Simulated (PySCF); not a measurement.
H6BP, charge -1, doublet, geometry from GFN2-xTB (a state made from the parent by changing its charge; the spin is typed, not shown lowest); DF-MP2/def2-SVP (PySCF).

A correct input:

The PySCF input:
```python
from pyscf import gto, scf, mp

mol = gto.Mole()
mol.atom = '''
    B     0.35570845    1.09156483    0.71280750
    H     1.50335425    1.01912444    1.08091074
    H     0.18948822    2.01821308   -0.04335315
    H    -0.40969484    1.10650523    1.64660388
    P    -0.08458941   -0.51437826   -0.30816796
    H     0.23627096   -0.09732856   -1.74347058
    H    -1.42481888   -0.32757517   -0.65523751
    H    -0.60430069   -1.46108936    0.77302848
'''
mol.basis = 'def2-svp'
mol.charge = -1
mol.spin = 1
mol.verbose = 4
mol.build()

mf = scf.UHF(mol)
mf = mf.density_fit(auxbasis='def2-universal-jkfit')
mf.kernel()

pt = mp.MP2(mf, frozen=6)
pt.kernel()
print('E(MP2) = %.10f' % pt.e_tot)
```

It converges to -368.94836 Eh.

Edit:
```diff
-pt = mp.MP2(mf, frozen=6)
+pt = mp.MP2(mf)
 pt.kernel()
+pt.frozen = 6
 print('E(MP2) = %.10f' % pt.e_tot)
```

### Question
What does the program do after this edit?

### Answer
frozen was set behind kernel(). The run ends without an error, but with the wrong result: -368.96120 Eh against -368.94836 Eh for the correct input (-8.06 kcal/mol). Signs: MP2 correlation energy -0.2700 Eh in place of -0.2572 Eh.

Edit:
```diff
-pt = mp.MP2(mf, frozen=6)
-pt.kernel()
+pt = mp.MP2(mf)
+pt.kernel(6)
 print('E(MP2) = %.10f' % pt.e_tot)
```

### Question
Predict the outcome of the edited job.

### Answer
The core count was passed to kernel() in place of the constructor. The run ends without an error, but with the wrong result: -368.96120 Eh against -368.94836 Eh for the correct input (-8.06 kcal/mol). Signs: MP2 correlation energy -0.2700 Eh in place of -0.2572 Eh.

Edit:
```diff
-pt = mp.MP2(mf, frozen=6)
+pt = mp.MP2(mf)
 pt.kernel()
```

### Question
Predict the outcome of the edited job.

### Answer
frozen was left out, so core electrons are correlated in a valence basis. The run ends without an error, but with the wrong result: -368.96120 Eh against -368.94836 Eh for the correct input (-8.06 kcal/mol). Signs: MP2 correlation energy -0.2700 Eh in place of -0.2572 Eh.

Edit:
```diff
-pt = mp.MP2(mf, frozen=6)
+pt = mf.MP2(frozen=6)
 pt.kernel()
```

### Question
What happens when this is run?

### Answer
frozen was passed through mf.MP2(...) on a density-fitted mean field. The run ends without an error, but with the wrong result: -368.96120 Eh against -368.94836 Eh for the correct input (-8.06 kcal/mol). Signs: MP2 correlation energy -0.2700 Eh in place of -0.2572 Eh.
